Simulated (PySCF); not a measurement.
Isomers of C5H9ClO2, one conformer each; single-point electronic energies without zero-point terms and without any empirical dispersion term.

Computed with PySCF at CAM-B3LYP/def2-SVPD, non-relativistic, each on one gas-phase PBE0-D3(BJ)/def2-SVP geometry that isn't relaxed in the solvent. The solvent is an IEF-PCM continuum (Bondi radii, 1.10 Å for H, scaled by 1.2). Only the electrostatic response of the medium enters.

```tsv
isomer	relative energy, gas (kJ/mol)	dipole (D)
`CC(C)(Cl)CC(=O)O`	0.0	1.72
`CC(=O)O[C@H](C)CCl`	33.4	1.74
`ClC[C@@H]1CCOCO1`	120.3	0.98
`C(Cl)[C@@H]1OCO[C@H]1C`	128.2	2.05
`C=C(Cl)COCCO`	205.1	1.60
```

Problem. How do the relative energies look in chloroform (ε = 4.711)?

Solution. 
```json
{"isomer": "`CC(C)(Cl)CC(=O)O`", "relative energy, solvent (kJ/mol)": "0.0", "E(solvent) − E(gas) (kJ/mol)": "-22.7", "dipole in solvent (D)": "2.10"}
{"isomer": "`CC(=O)O[C@H](C)CCl`", "relative energy, solvent (kJ/mol)": "35.8", "E(solvent) − E(gas) (kJ/mol)": "-20.3", "dipole in solvent (D)": "2.11"}
{"isomer": "`ClC[C@@H]1CCOCO1`", "relative energy, solvent (kJ/mol)": "125.1", "E(solvent) − E(gas) (kJ/mol)": "-17.9", "dipole in solvent (D)": "1.23"}
{"isomer": "`C(Cl)[C@@H]1OCO[C@H]1C`", "relative energy, solvent (kJ/mol)": "131.6", "E(solvent) − E(gas) (kJ/mol)": "-19.2", "dipole in solvent (D)": "2.64"}
{"isomer": "`C=C(Cl)COCCO`", "relative energy, solvent (kJ/mol)": "208.3", "E(solvent) − E(gas) (kJ/mol)": "-19.5", "dipole in solvent (D)": "1.96"}
```

The order is unchanged. Conformers: `[CH3:1][C:2]([CH3:3])([Cl:4])[CH2:5][C:6](=[O:7])[OH:8]` with C1–C2–C5–C6 66°, C2–C5–C6–O7 -7°, C5–C6–O8–H 179°; `[CH3:1][C:2](=[O:3])[O:4][C@H:5]([CH3:6])[CH2:7][Cl:8]` with C1–C2–O4–C5 -178°, C2–O4–C5–C6 -162°, O4–C5–C7–Cl8 58°; `[Cl:1][CH2:2][C@@H:3]1[CH2:4][CH2:5][O:6][CH2:7][O:8]1` with Cl1–C2–C3–C4 -65°, C2–C3–C4–C5 -171°, C3–C4–C5–O6 53°, C4–C5–O6–C7 -57°, C5–O6–C7–O8 61°; `[CH3:1][C@@H:2]1[O:3][CH2:4][O:5][C@H:6]1[CH2:7][Cl:8]` with O5–C6–C7–Cl8 61°, C1–C2–O3–C4 -157°, C2–O3–C4–O5 38°, O3–C4–O5–C6 -25°, C4–O5–C6–C7 -122°; `[CH2:1]=[C:2]([Cl:3])[CH2:4][O:5][CH2:6][CH2:7][OH:8]` with C1–C2–C4–O5 3°, C2–C4–O5–C6 -177°, C4–O5–C6–C7 -172°, O5–C6–C7–O8 60°, C6–C7–O8–H -50°. `CC(C)(Cl)CC(=O)O` gains most from the continuum, while `C(Cl)[C@@H]1OCO[C@H]1C` has the largest gas-phase dipole. The gains span 4.8 kJ/mol, the gas-phase energies 205.1 kJ/mol.

Time and hardware: 10 timed runs behind this (TDDFT CAM-B3LYP/def2-SVPD; inputs of 17 atoms) took 37 s to 3.1 min of wall time each (median 88 s), on one thread of various Intel Xeon processors (where recorded). Some hosts were shared with other jobs, which can slow a run.
